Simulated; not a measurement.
Task: Isoelectronic series with 17 electrons, all held in the configuration [Ne] 3s2 3p5, which need not be the ground one along the series. Method: scalar-relativistic Kohn-Sham, PBE, spin-unpolarised, spherical densities, finite nucleus; Fermi nuclear charge, rms radius of each element as measured or else 0.836 A^(1/3) + 0.57 fm; computed with a radial shooting solver on a logarithmic mesh with Libxc functionals. Total energies (hartree) and mean radii <r> (bohr) (* marks an orbital that is empty in some or all of the ions):

ion    E (hartree)      3d*      3p       3s       2p       2s
Fm83+  -25483.4211   0.1137  0.1268   0.1233  0.04760  0.04995
Md84+  -26102.7637   0.1124  0.1252   0.1214  0.04701  0.04915
No85+  -26733.5610   0.1111  0.1236   0.1196  0.04642  0.04835
Lr86+  -27375.5921   0.1098  0.1221   0.1178  0.04585  0.04757
Rf87+  -28030.1107   0.1085  0.1206   0.1160  0.04529  0.04679
Sg89+  -29376.4981   0.1061  0.1177   0.1126  0.04419  0.04528
Bh90+  -30069.0392   0.1049  0.1163   0.1109  0.04366  0.04453
Hs91+  -30775.2227   0.1038  0.1149   0.1092  0.04314  0.04379
Mt92+  -31493.9110   0.1026  0.1136   0.1075  0.04262  0.04307
Ds93+  -32227.0488   0.1015  0.1122   0.1059  0.04212  0.04235
Rg94+  -32975.5039   0.1004  0.1109   0.1043  0.04162  0.04164
Cn95+  -33738.4445  0.09937  0.1096   0.1027  0.04113  0.04094
Fl97+  -35311.2957  0.09730  0.1071  0.09957  0.04018  0.03955
Mc98+  -36122.7470  0.09629  0.1059  0.09803  0.03972  0.03887

Estimate the row of Db88+.

Result: E (hartree) -28696.9702; 3d* 0.1073; 3p 0.1191; 3s 0.1143; 2p 0.04474; 2s 0.04603.

Time and hardware: 15 timed runs behind this needed 0.07 to 0.08 s of wall time each (median 0.07 s), on one thread (processor not recorded).
